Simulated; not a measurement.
All-electron atom: Rn II in [Xe] 4f14 5d10 6p5 6d2 (not the ground configuration).

All-electron calculation, Dirac Kohn-Sham, PBE, spin-unpolarised, spherical densities, finite nucleus; open shells fill j = l - 1/2 first; Fermi nuclear charge, rms radius 5.6915 fm. Program: a radial shooting solver on a logarithmic mesh with Libxc functionals.

Energy parts (hartree):
part                       energy
total                 -23609.5000
kinetic                27966.3409
electron-nucleus      -60090.1422
Hartree                 8937.8254
exchange-correlation    -423.5240

Orbitals (lengths in bohr, moments of r in powers of bohr; <r^-3> diverges for s and p1/2; r(max) is where P^2 peaks):
orbital  occ.  eigenvalue (hartree)  <r^-3>    r(max)      <r>
1s1/2       2             -3615.184       -  0.009126  0.01505
2s1/2       2             -658.2821       -   0.05366  0.06253
2p1/2       2             -633.7339       -   0.03889  0.05103
2p3/2       4             -532.6564   27700   0.04708  0.06045
3s1/2       2             -161.9333       -    0.1511   0.1626
3p1/2       2             -150.7138       -    0.1403   0.1532
3p3/2       4             -127.8534    6674    0.1568   0.1703
3d3/2       4             -109.5091    1178    0.1212   0.1475
3d5/2       6             -104.7225   940.5    0.1257   0.1526
4s1/2       2             -39.11493       -    0.3381   0.3565
4p1/2       2             -34.15383       -    0.3347   0.3563
4p3/2       4             -28.40755    1690    0.3674   0.3915
4d3/2       4             -20.34708   274.6    0.3569   0.3923
4d5/2       6             -19.27628   213.8    0.3666   0.4033
4f5/2       6              -8.75606   49.67    0.3187   0.4043
4f7/2       8              -8.49724   46.85    0.3230   0.4101
5s1/2       2              -8.04779       -    0.7210   0.7694
5p1/2       2              -6.24731       -    0.7491   0.8107
5p3/2       4              -5.04387   350.9    0.8226   0.8937
5d3/2       4              -2.44830   43.25    0.9189    1.048
5d5/2       6              -2.28297   33.12    0.9452    1.080
6s1/2       0              -1.35635       -     1.615    1.784
6p1/2       2              -0.89518       -     1.807    2.041
6p3/2       3              -0.72453   48.52     2.015    2.283
6d3/2       2              -0.23906   3.069     2.897    3.549
6d5/2       0              -0.22747   2.325     3.001    3.677
7p1/2       0              -0.18337       -     4.816    5.407
7p3/2       0              -0.16059   6.613     5.365    5.961
5f5/2       0              -0.08448  0.7212     2.021    4.064
5f7/2       0              -0.08124  0.6123     2.146    4.292

The highest occupied level is 6d3/2 at -6.505 eV. The configuration is held as typed, so some empty levels lie below it. The electron density at the nucleus is 3.759e+06 e/bohr^3. The density falls to 0.001 e/bohr^3 at r = 4.90 bohr. Summed over all electrons, <r^2> = 81.83 bohr^2, which gives a Langevin (diamagnetic) susceptibility term of -64.8 x 10^-6 cm^3/mol.

Timing: the calculation behind this took 0.19 s (wall time) on one thread (processor not recorded).
